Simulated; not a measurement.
Results of a calculation; reference values are marked as such.
Species: the calcium ion Ca6+. Configuration: [Ne] 3s2 4p2 (not the ground configuration). Level of theory: scalar-relativistic Kohn-Sham, SOGGA, spin-polarised, spherical densities, finite nucleus; open shells are filled with parallel spins first; Fermi nuclear charge, rms radius 3.4776 fm (a radial shooting solver on a logarithmic mesh with Libxc functionals).

X-ray form factor f0, the Fourier transform of the density (f0(0) = 14):

| sin(theta)/lambda (1/angstrom) | f0 (electrons) |
|---|---|
| 0.05 | 13.741 |
| 0.1 | 13.061 |
| 0.15 | 12.190 |
| 0.2 | 11.353 |
| 0.25 | 10.668 |
| 0.3 | 10.138 |
| 0.4 | 9.301 |
| 0.5 | 8.479 |
| 0.6 | 7.650 |
| 0.8 | 6.236 |
| 1 | 5.097 |
| 1.25 | 3.893 |
| 1.5 | 2.960 |
| 2 | 1.882 |

Timing: the run behind this took 0.13 s of wall time on one thread (processor not recorded).
